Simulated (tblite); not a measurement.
Species: C₄H₅N₃O.
Atom-mapped SMILES: `[CH3:1][O:2][c:3]1[cH:4][n:5][n:6][cH:7][n:8]1` (hydrogens: H9, H10, H11 on C1; H12 on C4; H13 on C7)

Structure used (GFN2-xTB), in Å, numbered top down from 1:
```
atom  x, y, z in Å
C1     2.1858    0.3401   -0.2014
O2     1.2912   -0.6219    0.3373
C3    -0.0007   -0.3677    0.2009
C4    -0.9537   -1.2812    0.7147
N5    -2.2323   -1.0401    0.5932
N6    -2.6376    0.0533   -0.0105
C7    -1.7374    0.8800   -0.4816
N8    -0.4156    0.7321   -0.4099
H9     2.0303    0.4460   -1.2766
H10    2.0334    1.3114    0.2729
H11    3.1855   -0.0341    0.0047
H12   -0.6570   -2.1893    1.2152
H13   -2.0963    1.7719   -0.9768
```

Method: GFN2-xTB as coded in tblite; computed harmonic values from a numerical Hessian at the method's own geometry, unscaled. This tight-binding method is rough: wavenumbers can miss measured ones by several per cent, in bad cases by 10 to 20. One conformer, not necessarily the lowest.

Harmonic wavenumbers (cm⁻¹): 100.2, 113.8, 196.8, 211.4, 336.8, 427.4, 501.1, 587.4, 646.4, 756.2, 851.3, 862.6, 909.1, 1032.9, 1041.2, 1070.8, 1118.6, 1138.8, 1181.7, 1222.2, 1270.5, 1358.0, 1380.9, 1412.7, 1439.2, 1459.3, 1496.5, 1551.8, 2979.6, 2991.6, 3045.1, 3069.7, 3095.8.

A = 5649, B = 1687, C = 1310 MHz; mass 111.043 u (most abundant isotopes); point group Cs, symmetry number 1.

Q: Zero-point energy?

A: Half the sum of the wavenumbers: 20429 cm⁻¹ = 58.41 kcal/mol.

Q: What is S at 500 K and 1 bar for an ideal gas of classical rigid rotors and harmonic oscillators?

A: Translation 42.62, rotation 29.19, vibration 28.77: S = 100.6 cal/(mol K).

Q: And Cp and H(500 K) − H(0)?

A: Cp = 40.12 cal/(mol K), of which vibrations give 32.17 (their classical limit is 33 R = 65.6); H(500 K) − H(0) = 11.84 kcal/mol without the zero-point energy, 7.87 from vibrations.

Q: Which modes carry the vibrational entropy at 500 K?

A: 100.2 cm⁻¹: 4.47; 113.8 cm⁻¹: 4.21; 196.8 cm⁻¹: 3.14; 211.4 cm⁻¹: 3.01; 336.8 cm⁻¹: 2.13; 427.4 cm⁻¹: 1.70 cal/(mol K); the other 27 give 10.12 together.

Q: What must be added to the electronic energy to get the Gibbs energy at 500 K and 1 bar?

A: ZPE + [H(500 K) − H(0)] − T·S = 58.41 + 11.84 − 50.29 = 19.96 kcal/mol.

Q: How do the functions run with temperature in this model?

A: 
```csv
T (K),S (cal/(mol K)),Cp (cal/(mol K)),H − H(0) (kcal/mol),G − H(0) (kcal/mol),ln q(vib)
100,62.7,13.9,1.04,-5.23,0.61
200,74.2,20.0,2.74,-12.10,1.98
300,83.6,26.9,5.08,-20.00,3.45
800,122.4,52.5,25.93,-72.01,11.28
1000,134.7,57.5,36.95,-97.75,14.28
```

q(vib) and H(0) count from the zero-point level.

Q: Blend soft modes into free rotors: weight 1/[1 + (100 cm⁻¹/ν̃)⁴] for the oscillator and the rest for a rotor with moment μB/(μ + B), μ = h/(8π²ν), B = 10⁻⁴⁴ kg m². What vibrational entropy results?

A: 27.82 cal/(mol K) in place of 28.77, which changes −T·S at 500 K by +0.48 kcal/mol.

Hindered rotation and anharmonicity are outside this model. Other conformers, if any are populated, would add a mixing term that is left out.

Hardware: Intel Xeon Platinum 8488C, one thread, shared host with 96 logical CPUs at a one-minute load of 66. Cost: 0.59 s wall. The figure is for the frequency step alone.
